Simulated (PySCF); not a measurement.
The numbers are results of ωB97X-D3(BJ)/def2-TZVP // B3LYP-D3(BJ)/def2-SVP (PySCF 2.14.0), not measurements. Isolated molecules, 0 K electronic values unless said otherwise. One relaxed conformer stands for a flexible species; it need not be the lowest. Delta-SCF ions had no search for a lower state. Excitations are Tamm–Dancoff values on a coarser integration grid. The basis has no diffuse functions, so Rydberg states are missing or too high.

Reference species (SMILES): `CN(C)B(N(C)C)N(C)C` (neutral, multiplicity 1).

* **vertical ionisation energy (Delta-SCF)**: 7.82 eV
* **brightest of the four lowest singlets (TDA)**: 7.04 eV
* **HOMO–LUMO gap**: 10.82 eV
* **HOMO**: -8.25 eV

Changed species: `CN(C)B(I)N(C)C` (C–N–B–I torsion 150°, I–B–N–C torsion -24°) (1 of 3 N(CH3)2 replaced by I; the reference has 0 of 3 N(CH3)2 replaced by I).

Predict the effect on the vertical ionisation energy (Delta-SCF), brightest of the four lowest singlets (TDA), HOMO–LUMO gap and HOMO.

the vertical ionisation energy (Delta-SCF) rises by 0.46 eV, to 8.28 eV; the brightest of the four lowest singlets (TDA) decreases by 0.53 eV, to 6.51 eV; the HOMO–LUMO gap goes up by 0.38 eV, to 11.20 eV; the HOMO drops by 0.47 eV, to -8.72 eV.
